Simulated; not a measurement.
Method: frozen-core CCSD(T)/cc-pVTZ // r2SCAN-D4/def2-TZVP.

Input:
```yaml
crystal:
  periodic: [false, false, false]
  atoms:
    - { symbol: C, position_ang: [0.924391, 0.099704, 0.071176] }
    - { symbol: C, position_ang: [-0.378416, 0.107982, 0.092659] }
    - { symbol: F, position_ang: [-1.165787, -0.724476, -0.579835] }
    - { symbol: F, position_ang: [-1.123172, 0.947552, 0.788276] }
    - { symbol: H, position_ang: [1.742984, -0.430762, -0.372276] }
basis:
  gaussian: { orbitals: cc-pVTZ }
correlation:
  method: ccsd_t
magnetization:
  spin_polarized: true
  initial_magnetization: 1
```

Output:

```
Functional definition: HF
822 factors; integrals over basis functions are off by at most 8.1e-4 eV
mean field evaluation 1: about -7485.9472 eV, gradient 2.3e1 eV
mean field evaluation 2: about -7485.9546 eV, gradient 2.3e1 eV
mean field evaluation 4: about -7488.2407 eV, gradient 2.9e0 eV
mean field evaluation 8: about -7488.3792 eV, gradient 5.5e-1 eV
mean field evaluation 16: about -7485.9461 eV, gradient 2.3e1 eV
mean field evaluation 32: about -7486.4866 eV, gradient 1.8e-1 eV
mean field -7488.42812258 eV, -275.1946576659 hartree, gradient 2.7e-6 eV, S^2 0.904931; 1 other end points of the search recorded, 0 dependent functions left out
determinant -7488.42812258 eV, -275.1946576659 hartree, with singles and doubles -7509.88913772 eV, -275.9833354255 hartree
determinant -7486.48746056 eV, -275.1233396521 hartree, with singles and doubles -7507.99922682 eV, -275.9138824810 hartree
4 core orbitals not correlated
reference -7488.42812258 eV, -275.1946576659 hartree; 12, 11 occupied and 118, 119 virtual orbitals, 822 factors
second order -20.86045081 eV of doubles, -0.00000000 eV of singles
cycle   1  -21.38521892 eV  change    -2.4e0 eV  update   2.5e-2
cycle   2  -21.44072319 eV  change   -5.6e-2 eV  update   6.0e-3
cycle   3  -21.43998735 eV  change    7.4e-4 eV  update   3.2e-3
cycle   4  -21.44267032 eV  change   -2.7e-3 eV  update   1.7e-3
cycle   5  -21.44521468 eV  change   -2.5e-3 eV  update   8.8e-4
cycle   6  -21.44665025 eV  change   -1.4e-3 eV  update   3.9e-4
cycle   7  -21.44712644 eV  change   -4.8e-4 eV  update   1.3e-4
cycle   8  -21.44719059 eV  change   -6.4e-5 eV  update   5.7e-5
cycle   9  -21.44722012 eV  change   -3.0e-5 eV  update   2.9e-5
cycle  10  -21.44721207 eV  change    8.1e-6 eV  update   1.3e-5
perturbative correction -0.78857640 eV, -0.0289796484 hartree
Total energy: -7510.66391105 eV, -276.0118078203 hartree
```

Cost: about 2.1 core-minutes (a rough figure).
